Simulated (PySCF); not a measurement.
## Core levels of SMILES [GeH3][n]1cccn1, C₃H₆GeN₂

Mapped SMILES: `[GeH3:1][n:2]1[cH:3][cH:4][cH:5][n:6]1`; H(Xn) means a hydrogen on atom n.

[PySCF 2.14.0: core levels; PBE0/pcJ-1 (dyall-v2z on Ge), isolated molecule, finite nuclei, PBE0-D3(BJ)/def2-SVP geometry]

Spinor energies are not binding energies: they lack relaxation and carry the functional's self-interaction error, while the splittings of deep shells compare well with spectra.

Question: List the spinor energies −ε of Ge1 between 25 eV and 9 keV with their spin–orbit splittings (spin–orbit X2C-1e with SNSO screening).

Answer: 
| shell | −ε (eV) | splitting (eV) |
| --- | --- | --- |
| 2s | 1391.6 |  |
| 2p1/2 | 1236.3 | 31.76 |
| 2p3/2 | 1204.6 |  |
| 3s | 177.11 |  |
| 3p1/2 | 125.51 | 4.34 |
| 3p3/2 | 121.16 |  |
| 3d3/2 | 33.74 | 0.59 |
| 3d5/2 | 33.15 |  |

Question: What binding energies does ΔSCF with one localised hole give?

Answer: 
| atom | line | binding energy (eV) | −ε less binding energy (eV) | partner line (eV) |
| --- | --- | --- | --- | --- |
| Ge1 | 2p3/2 | 1221.53 | -16.96 | 2p1/2 1253.29 |

−ε falls short of the binding energy where the functional's self-interaction lifts the orbital by more than relaxation lowers the ion. The partner line adds the orbital splitting. Absolute values are off by a few eV, shifts between compounds are better.

Cost: the PySCF run behind this (12 atoms in its input) took 2.1 min of wall time on one thread of Arm Neoverse V1, with a peak memory of 1.4 GiB. The host was shared with other jobs, which can slow a run.
